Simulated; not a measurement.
Values are calculated unless marked as measured or tabulated.
Sc+, 20 electrons, occupied as [Ar] 3d1 4s1.

Code: a radial shooting solver on a logarithmic mesh with Libxc functionals. Model: non-relativistic Kohn-Sham, PBE, spin-polarised, spherical densities, point nucleus; open shells are filled with parallel spins first.

Energy parts (Ry):
| part | energy |
|---|---|
| total | -1520.30969 |
| kinetic | 1518.89927 |
| electron-nucleus | -3589.19539 |
| Hartree | 627.03632 |
| exchange-correlation | -77.04989 |

Orbitals (lengths in bohr, moments of r in powers of bohr; <r^-3> diverges for s and p1/2; r(max) is where P^2 peaks):
orbital  occ.  eigenvalue (Ry)      <r>  <r^-3>   r(max)   <1/r>
1s up       1        -321.7640  0.07360       -  0.04836   20.53
1s down     1        -321.7621  0.07360       -  0.04836   20.53
2s up       1        -35.02888   0.3461       -   0.2859   4.249
2s down     1        -35.00977   0.3460       -   0.2859   4.251
2p up       3        -29.01339   0.3086   218.4   0.2333   4.182
2p down     3        -28.99829   0.3085   218.5   0.2332   4.183
3s up       1         -4.54158    1.082       -   0.9328   1.293
3s down     1         -4.47162    1.080       -   0.9326   1.295
3p up       3         -3.01209    1.171   24.07   0.9706   1.169
3p down     3         -2.93976    1.167   24.18   0.9699   1.172
3d up       1         -0.77636    1.693   1.493    1.089  0.8018
3d down     0         -0.69035    1.643   1.553    1.080  0.8182
4s up       1         -0.74755    3.338       -    2.916  0.3895

The highest occupied level is 4s up at -10.171 eV. The electron density at the nucleus is 6189 e/bohr^3. Summed over all electrons, <r^2> = 29.74 bohr^2, which gives a Langevin (diamagnetic) susceptibility term of -23.6 x 10^-6 cm^3/mol. The density falls to 0.001 e/bohr^3 at r = 4.25 bohr. For comparison, the ionisation energy in NIST's Atomic Spectra Database is 12.800 eV (measured). In exact Kohn-Sham theory the highest level is minus the ionisation energy, but local and semilocal functionals leave it too shallow, through self-interaction and a potential that decays too fast; potentials with the right tail come closer. The spin density at the nucleus is 2.988 e/bohr^3 (1s 0.033, 2s -0.173, 3s -0.062, 4s 3.190), a Fermi contact field of 157 T.

The calculation behind this took 0.1 s (wall time) on one thread (processor not recorded).
